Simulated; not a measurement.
The gradient vanishes at this geometry of SnH3F (point group C3v).

```xyz
5

Sn     0.0619     0.1072     0.0403
H      0.0122     0.0212     1.7526
H      1.6406    -0.0323    -0.6153
H     -0.8483     1.4046    -0.6153
F     -0.8664    -1.5006    -0.5621
```
Charge 0, spin multiplicity 1.

Question: Minimum or saddle, according to PBE/def2-TZVP with def2 ECPs, restricted?

Answer: Minimum. Harmonic wavenumbers (cm⁻¹): 484, 484, 577, 668, 668, 680 (the lowest ones).
